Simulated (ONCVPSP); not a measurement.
Pseudopotential generation for Ca (Z = 20): ONCV, PBE, scalar-relativistic.

ONCVPSP 4.0.1 was run on this input:

```
# ATOM AND REFERENCE CONFIGURATION
# atsym  z   nc   nv     iexc    psfile
  Ca 20.00    5    2        4      upf
#
#   n    l    f
    1    0    2.00
    2    0    2.00
    2    1    6.00
    3    0    2.00
    3    1    6.00
    3    2    1.00
    4    0    1.00
#
# PSEUDOPOTENTIAL AND OPTIMIZATION
# lmax
    2
#
#   l,   rc,      ep,       ncon, nbas, qcut
    0    2.75    0.00    4    8    2.00
    1    2.40    0.06    3    6    3.20
    2    2.75    0.00    4    9    4.70
#
# LOCAL POTENTIAL
# lloc, lpopt,  rc(5),   dvloc0
    4    5    2.20    1.00
#
# VANDERBILT-KLEINMAN-BYLANDER PROJECTORs
# l, nproj, debl
    0    1    2.00
    1    1    0.70
    2    3    2.40
#
# MODEL CORE CHARGE
# icmod, fcfact, rcfact
    0    0.00    0.00
#
# LOG DERIVATIVE ANALYSIS
# epsh1, epsh2, depsh
   -2.00    5.00    0.02
#
# OUTPUT GRID
# rlmax, drl
    6.00    0.01
#
# TEST CONFIGURATIONS
# ncnf
    4
# nvcnf
#   n    l    f
    2
    3    2    0.00
    4    0    2.00
#
    2
    3    2    0.00
    4    0    1.00
#
    2
    3    2    0.00
    4    0    1.50
#
    3
    3    2    0.00
    4    0    0.00
    4    1    1.00
#
```

Command:

```bash
oncvpsp.x < Ca.dat > Ca.out
```

Resulting log (shortened: citation, most of the input echo, consistency checks and plot data are left out):

```
ONCVPSP  (Optimized Norm-Conservinng Vanderbilt PSeudopotential)
scalar-relativistic version 4.0.1

#   n    l    f        energy (Ha)
    1    0    2.00    -1.4506225E+02
    2    0    2.00    -1.5133270E+01
    2    1    6.00    -1.2208577E+01
    3    0    2.00    -1.6466982E+00
    3    1    6.00    -9.5092685E-01
    3    2    1.00    -2.8046731E-02
    4    0    1.00    -1.2187531E-01

Reference configufation results
  iterations    46
  all-electron total energy (Ha)   -6.80241357D+02

Begin loop to  construct optimized pseudo wave functions
and semi-local pseudopoentials for all angular momenta

Calculating optimized projector #   1

 for l=   0

    Fraction of norm inside rc  0.160802
    Optimizing pswf for qcut=   2.00 a_B^-1,  ecut=   2.01 Ha
    Residual kinetic energy error=  3.77D-04 Ha

    Energy error per electron        Cutoff
         Ha          eV             Ha
         0.01000     0.27211        0.75
         0.00100     0.02721        1.65
         0.00010     0.00272        3.69
         0.00001     0.00027       13.95

   Wellstate for l =  1  n =  4
     eigenvalue =   0.0600
     asymptotic potential =   0.5600
     half-point radius =  6.1290

Calculating optimized projector #   1

 for l=   1

    Fraction of norm inside rc  0.090953
    Optimizing pswf for qcut=   3.21 a_B^-1,  ecut=   5.14 Ha
    Residual kinetic energy error=  9.55D-03 Ha

    Energy error per electron        Cutoff
         Ha          eV             Ha
         0.01000     0.27211        5.10
         0.00100     0.02721       19.69
         0.00010     0.00272       24.55
         0.00001     0.00027       41.53

   Wellstate for l =  2  n =  6
     eigenvalue =   2.3720
     asymptotic potential =   2.8720
     half-point radius =  4.8303

   Wellstate for l =  2  n =  8
     eigenvalue =   4.7720
     asymptotic potential =   5.2720
     half-point radius =  5.0387

Calculating optimized projector #   1

 for l=   2

    Fraction of norm inside rc  0.503310
    Optimizing pswf for qcut=   4.69 a_B^-1,  ecut=  11.01 Ha
    Residual kinetic energy error=  1.58D-04 Ha

    Energy error per electron        Cutoff
         Ha          eV             Ha
         0.01000     0.27211        7.35
         0.00100     0.02721        9.29
         0.00010     0.00272       23.23

Calculating optimized projector #   2

 for l=   2

    Fraction of norm inside rc  0.224462
    Optimizing pswf for qcut=   4.69 a_B^-1,  ecut=  11.01 Ha
    Residual kinetic energy error=  1.24D-02 Ha

    Energy error per electron        Cutoff
         Ha          eV             Ha
         0.01000     0.27211       11.69
         0.00100     0.02721       43.80
         0.00010     0.00272       53.00
         0.00001     0.00027       70.70

Calculating optimized projector #   3

 for l=   2

    Fraction of norm inside rc  0.161383
    Optimizing pswf for qcut=   4.69 a_B^-1,  ecut=  11.01 Ha
    Residual kinetic energy error=  1.51D-01 Ha

    Energy error per electron        Cutoff
         Ha          eV             Ha
         0.01000     0.27211       24.20
         0.00100     0.02721       59.53
         0.00010     0.00272       66.39
         0.00001     0.00027       83.73

Construct Vanderbilt / Kleinmman-Bylander projectors

B matrix Hermiticity error, ll=   2
   1   2    2.8195E-05
   1   3    7.4799E-05
   2   3   -7.4061E-05

  Orthonormal projector coefficients -4.8433E+00 -3.1679E+00 -1.1647E+00

Pseudoatom total energy   -0.549258

Diagnostic tests using Vanderbilt-Kleinman-Bylander pseudopotentials
  1 or more projectors used as specified by nproj input data

   l    rcore       rmatch      e in        delta e   norm test  slope test

   0   2.7581672   2.8419111  -0.1218753   0.0000000   1.0000011   0.9999995

   1   2.4036268   2.4766061   0.0600000  -0.0002230   0.9998785   0.9998785

   2   2.7581672   2.8419111  -0.0280467  -0.0000001   1.0000104   0.9999887
   2   2.7581672   2.8419111   2.3719533   0.0000010   1.0000811   1.0000811
   2   2.7581672   2.8419111   4.7719533   0.0000444   1.0001030   1.0001030

 Testing for bound ghosts
   n   l    E NL Schr. Eq   E Basis Diag.   E Cutoff

   1   0       -0.121875       -0.113306     24.38

   2   1       -0.045626        0.009877     25.95

   3   2       -0.028047       -0.021692     72.76

 Testing for highly-localized positive-energy ghosts
       l    <radius>/rc     E Basis Diag.   E Cutoff

       0        0.737131        0.359511     24.38  WARNING - GHOST(+)

Test configuration 0

   n   l     f        eae           eps        diff
   1   0  2.0000 -145.06224585
   2   0  2.0000  -15.13326976
   2   1  6.0000  -12.20857726
   3   0  2.0000   -1.64669823
   3   1  6.0000   -0.95092685
   3   2  1.0000   -0.02804673   -0.02804679   -5.53D-08
   4   0  1.0000   -0.12187531   -0.12187528    2.58D-08

    Total energies and differences
      AE_ref= -6.80241357D+02  AE_tst= -6.80241357D+02  dif=  0.00D+00
      PS_ref= -5.49257806D-01  PS_tst= -5.49257806D-01  dif=  5.66D-15
      PSP excitation error= -5.66D-15

Test configuration 1

   n   l     f        eae           eps        diff
   1   0  2.0000 -145.13811875
   2   0  2.0000  -15.22784431
   2   1  6.0000  -12.30141192
   3   0  2.0000   -1.73059058
   3   1  6.0000   -1.02927816
   4   0  2.0000   -0.13841232   -0.13776778    6.45D-04

    Total energies and differences
      AE_ref= -6.80241357D+02  AE_tst= -6.80325146D+02  dif= -8.38D-02
      PS_ref= -5.49257806D-01  PS_tst= -6.45917703D-01  dif= -9.67D-02
      PSP excitation error=  1.29D-02

Test configuration 2

   n   l     f        eae           eps        diff
   1   0  2.0000 -145.39686498
   2   0  2.0000  -15.48531520
   2   1  6.0000  -12.55898915
   3   0  2.0000   -1.98421177
   3   1  6.0000   -1.28188040
   4   0  1.0000   -0.32947790   -0.32609257    3.39D-03

    Total energies and differences
      AE_ref= -6.80241357D+02  AE_tst= -6.80093280D+02  dif=  1.48D-01
      PS_ref= -5.49257806D-01  PS_tst= -4.15584170D-01  dif=  1.34D-01
      PSP excitation error=  1.44D-02

Test configuration 3

   n   l     f        eae           eps        diff
   1   0  2.0000 -145.26014070
   2   0  2.0000  -15.34936908
   2   1  6.0000  -12.42297836
   3   0  2.0000   -1.85062663
   3   1  6.0000   -1.14892667
   4   0  1.5000   -0.23084974   -0.22951977    1.33D-03

    Total energies and differences
      AE_ref= -6.80241357D+02  AE_tst= -6.80233136D+02  dif=  8.22D-03
      PS_ref= -5.49257806D-01  PS_tst= -5.54374705D-01  dif= -5.12D-03
      PSP excitation error=  1.33D-02

Test configuration 4

psatom: WARNING lschvkbb convergence error n,l,iter=   3   2   3
ea(ii),et,emin,emax -2.804679E-02 -3.085147E-02 -3.085147E-02 -3.085147E-02
run_config: WARNING for fully non-local PS atom, stg. 1
 WARNING no output for configuration 5
```

The run took about 4.6 s on one core of a shared server CPU.
